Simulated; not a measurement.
Several settings on one geometry of mu-SMe-B2H5 (CH₈B₂S) (that of the charge 0 singlet, B3LYP-D4/def2-SVP). The program on 4 threads of Intel Xeon on a shared host; times are rough.

Cartesian coordinates in Å:
```
B 0.333 0.624 1.221
S -1.119 0.019 0.113
C -0.561 -1.621 -0.481
B 0.157 1.239 -0.654
H 1.047 1.339 0.342
H 1.088 -0.267 1.514
H -0.046 1.416 2.042
H -0.891 -2.377 0.244
H 0.531 -1.637 -0.574
H -1.029 -1.808 -1.456
H -0.311 2.339 -0.775
H 0.800 0.733 -1.537
```

Totals from different functionals, basis sets or treatments of relativity can't be compared as stabilities.

The 6-31G sets use Cartesian d functions.

Question: Give the basis size and estimate the energy, ⟨S²⟩ and time of these runs.

```csv
run,method,charge,state,further keys
1,RKS SVWN5/def2-mTZVPP,0,singlet,–
2,RKS revPBE-D4/6-31++G**,0,singlet,"point_charges: [{charge: 1.00, position_ang: [4.566, 0.074, 0.662]}]"
3,RKS BLYP-D3(BJ)-ATM/def2-TZVP,0,singlet,"point_charges: [{charge: 2.00, position_ang: [5.172, 0.379, 0.113]}]; scf: {omitted_lower_state_checks: [starts]}; forces asked"
```

Answer: 
```json
{"run": "1", "functions": "124", "energy (Eh)": "-488.4929", "⟨S²⟩": "–", "wall time": "0.6 s"}
{"run": "2", "functions": "128", "energy (Eh)": "-490.7475", "⟨S²⟩": "–", "wall time": "1.3 s"}
{"run": "3", "functions": "178", "energy (Eh)": "-490.8241", "⟨S²⟩": "–", "wall time": "2 s"}
```
